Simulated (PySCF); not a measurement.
PySCF input:

```python
from pyscf import gto, scf, dft

mol = gto.M(
    atom='''
    Be   -0.46050688    0.43378722    0.14030221
    Br    0.94825636   -0.85340450   -0.31289798
    S    -1.81264703    1.70192994    0.55559656
    H    -2.34459255    0.90312952    1.50067542
    ''',
    basis='def2-tzvpd',
    charge=0,
    spin=0,
    verbose=4,
)

mf = dft.RKS(mol, xc='pw6b95').density_fit(auxbasis='def2-universal-jkfit')
mf.grids.level = 3
mf.conv_tol = 1e-9
mf.max_cycle = 100
mf.max_memory = 1500
mf.kernel()
if not mf.converged:
    mf = mf.newton()
    mf.kernel(mf.make_rdm1())
mf.analyze()
```

### Question
What final total energy does it print?

### Answer
-2989.30513 Eh (PW6B95/def2-TZVPD).
